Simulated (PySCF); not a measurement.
Species: SiH2Me(NHEt), C₃H₁₁NSi.
SMILES: `CCN[SiH2]C`

The closed-shell ground state was solved at several levels (PySCF, density fitting, gas phase, non-relativistic). Isolated species at its PBE0-D3(BJ)/def2-SVP geometry (one conformer only).

```tsv
level	basis functions	total energy (Eh)	HOMO (eV)	LUMO (eV)	gap (eV)	dipole (D)
wB97X-D/def2-SVPD	192	-464.9453	-8.49	2.29	10.78	1.04
wB97X-D/pcSseg-1	147	-465.1190	-8.46	2.93	11.39	1.08
```

(1) What might PBE0/pcSseg-1 (147 basis functions) give for the same quantities?

(2) Over all these levels, which gives the widest orbital gap and which the narrowest?

(3) How far do the dipole and the HOMO energy spread over the levels?

Answers

(1) Total energy -464.8376 Eh, HOMO -6.57 eV, LUMO 1.14 eV, gap 7.71 eV, dipole 1.08 D.

(2) wB97X-D/pcSseg-1 (range-separated hybrid) has the widest, 11.39 eV, and PBE0/pcSseg-1 (global hybrid, 25 % exact exchange) the narrowest, 7.71 eV. The two share the basis. From the narrowest to the widest the HOMO moves by -1.89 eV and the LUMO by +1.79 eV.

(3) The dipole runs from 1.04 to 1.08 D (mean 1.07 D) and the HOMO from -8.49 to -6.57 eV.

The pairwise dispersion term of wB97X-D wasn't added to the energies; at a given geometry it leaves orbitals and properties as they are.

Wall time of the runs with 16 atoms in the input: wB97X-D/pcSseg-1 NMR shielding, 16 s; PBE0/pcSseg-1 NMR shielding, 19 s; TDDFT wB97X-D/def2-SVPD, 51 s. They ran on one thread of Arm Neoverse V1. This isn't a like-for-like benchmark. The hosts were shared, so the times are rough.
